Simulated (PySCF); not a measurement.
# Radial density of At³⁺ (astatine, charge +3)

UHF, [Xe] 4f14 5d10 6s2 6p2, high-spin 3P determinant. Computed with PySCF 2.14 in aug-cc-pVQZ-PP with ECP60MDF (7s7p5d3f2g, 92 functions), with a scalar-relativistic core potential. This is the valence pseudo-density: the core potential removes the inner electrons and smooths the orbitals near the nucleus.

```tsv
r (bohr)	4πr²ρ (e/bohr)	4πr²(ρα − ρβ)
0.00475	1.234e-05	0.0000
0.00799	3.039e-05	0.0000
0.0134	6.535e-05	0.0000
0.0226	0.0001235	0.0000
0.0380	0.0001931	0.0000
0.0640	0.0003382	0.0000
0.108	0.001336	0.0000
0.181	0.01315	0.0003
0.304	0.2849	0.0053
0.512	7.108	0.1296
0.861	24.21	0.0902
1.45	8.708	0.5484
2.44	1.981	1.0684
4.10	0.09141	0.0761
6.89	6.264e-05	0.0001
```

Energies and moments cover only the electrons outside the core potential. Spin-orbit coupling is strong in this species (close to jj coupling), so the high-spin LS determinant is a model state, not a physical level.
